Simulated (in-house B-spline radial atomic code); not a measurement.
Configurations of Po⁵⁺, with energies counted from [Xe] 4f14 5d10 6s1. Method: Dirac-Hartree-Fock, average of configuration, Fermi nucleus of rms radius 5.5628 fm. Calculated with a B-spline radial code for spherical atoms. Energies include first-order Breit, QED and recoil terms.

Occupations are held fixed; configurations that lie above the ionisation limit could autoionise.

```csv
configuration,E - E(ref) (eV),highest orbital,its <r> (bohr)
[Xe] 4f14 5d10 6d1,31.65,6d5/2,2.943
[Xe] 4f14 5d10 7s1,33.918,7s1/2,3.561
[Xe] 4f14 5d10 7p1,39.427,7p3/2,4.137
[Xe] 4f14 5d10 9s1,54.311,9s1/2,8.351
[Xe] 4f14 5d9 6s1 9p1,81.69,9p3/2,9.232
[Kr] 4d10 4f14 5s2 5p5 5d10 5g1 6s1,160.14,5g7/2,4.485
[Kr] 4d10 4f14 5s2 5p5 5d10 6s1 7g1,169.78,7g7/2,10.38
[Kr] 4d9 4f14 5s2 5p6 5d10 5f1 6s1,512.15,5f7/2,2.083
[Kr] 4d9 4f14 5s2 5p6 5d10 6s1 6f1,526.57,6f7/2,4.328
```

Task: Order these further configurations by energy, lowest first.
A. [Kr] 4d10 4f14 5s2 5p5 5d10 6s1 9f1
B. [Kr] 4d10 4f14 5s2 5p5 5d10 6s1 7f1
C. [Kr] 4d10 4f14 5s2 5p5 5d10 6s1 8f1
D. [Kr] 4d9 4f14 5s2 5p6 5d10 6s1 9g1
E. [Xe] 4f14 5d10 9p1

Result: E (55.887 eV), B (164.5 eV), C (168.8 eV), A (171.52 eV), D (543.34 eV).

Task: How far above the reference does [Xe] 4f14 5d10 8p1 lie?

Result: 50.133 eV; its least bound orbital is 8p3/2 with <r> = 6.472 bohr.

Task: How far above the reference does [Xe] 4f14 5d10 8d1 lie?

Result: 53.912 eV; its least bound orbital is 8d5/2 with <r> = 7.711 bohr.

Task: How far above the reference does [Kr] 4d9 4f14 5s2 5p6 5d10 6s1 10f1 lie?

Result: 542.89 eV; its least bound orbital is 10f7/2 with <r> = 17.67 bohr.

Run times: 20 timed runs behind this needed 1.5 to 2.2 s of wall time each (median 1.8 s), on one thread (processor not recorded).
